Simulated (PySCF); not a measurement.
**How many f electrons in CmO?**

Unrestricted PBE0; basis Cm ANO-RCC-VDZP, O ANO-RCC-VDZP; spin-free X2C with a Gaussian nucleus; PySCF 2.14. The search starts from ions with several 5f fillings and holds each by maximum overlap.

The lowest solution has 2Ms+1 = 9, about 7.1 5f electrons, near 1.84 Å.

The lowest solution of each spin and filling, followed along the bond (rough minima from three points):

```json
{"2Ms+1": "9", "5f population": "7.15", "⟨S²⟩ at the start": "20.03", "R at minimum (Å)": "1.84", "Te (eV)": "0.00"}
{"2Ms+1": "7", "5f population": "7.17", "⟨S²⟩ at the start": "12.99", "R at minimum (Å)": "1.84", "Te (eV)": "0.42"}
{"2Ms+1": "7", "5f population": "7.70", "⟨S²⟩ at the start": "12.08", "R at minimum (Å)": "1.84", "Te (eV)": "2.69"}
```

Solutions at the starting distance of 1.941 Å, counted from the lowest; the search is not exhaustive:

```csv
2Ms+1,5f population,E (eV),⟨S²⟩,⟨Lz²⟩,μ (D)
9,7.15,0.00,20.03,0.0,-5.83
7,7.17,0.43,12.99,0.0,-5.57
9,7.10,1.90,20.04,4.0,-7.08
7,7.06,2.53,12.85,1.0,-2.18
7,7.70,2.67,12.08,4.0,-5.82
7,7.37,2.76,12.76,4.0,-6.84
9,7.16,2.76,20.03,1.0,-4.85
7,7.82,2.77,12.07,9.0,-6.22
9,7.98,4.59,20.02,4.0,-3.15
9,8.00,4.68,20.01,9.0,-3.04
7,6.59,5.16,12.01,4.0,-4.09
9,6.44,5.48,20.01,8.0,-5.24
```

Partly filled real f orbitals mix terms, so no term symbols are given. A population far from a whole number shows f orbitals mixing with d and ligand orbitals, not a clean configuration. A positive dipole means Cm(−)O(+).

These are scalar-relativistic numbers at best; spin–orbit coupling would shift them, the dissociation energy most. Counting both spins, an empty level lies below a filled one in some of these solutions, because spin and occupation are held. The state is the lowest single determinant that the PBE0 search found; with open d or f shells the true ground state can be another one.

Run time: a run of the PySCF calculation behind this (2 atoms in its input) took 6.6 min (wall time) on 2 threads of Arm Neoverse V2. The host was shared with other jobs.
